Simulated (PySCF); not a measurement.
**Trend along the sixth-period p block: MMg molecules**

PBE with double-zeta basis sets in PySCF, for the lowest determinant that a PBE0 search found; no spin–orbit coupling. De refers to high-spin ground-configuration atoms. A positive dipole means M(−)Mg(+).

| M | basis | state (unpaired electrons) | Re (Å) | ωe (cm⁻¹) | De (eV) | μ (D) |
| --- | --- | --- | --- | --- | --- | --- |
| Tl | def2-SVP | doublet (π ↑) | 3.024 | 149 | 0.49 | 0.52 |
| Pb | def2-SVP | triplet (π ↑↑) | 2.833 | 204 | 0.95 | 2.28 |
| Bi | def2-SVP | quartet (σ ↑, π ↑↑) | 2.983 | 179 | 0.62 | 0.62 |
| At | def2-SVP | doublet (σ ↑) | 2.722 | 269 | 2.03 | 2.76 |

The shortest bond is that of MgAt (2.722 Å), the longest that of MgTl (3.024 Å).

The state changes along the series, so neighbouring rows are not always alike in their bonding.

Weak bonds: MgTl. Basis-set superposition, not corrected here, can be much of De in a small basis, most of all at correlated wavefunction levels. Functionals without a dispersion term scatter widely for such bonds, and LDA overbinds them. These are scalar-relativistic numbers at best; spin–orbit coupling would shift them, the dissociation energy most. States were picked by a PBE0 search and need not be the measured ground states.
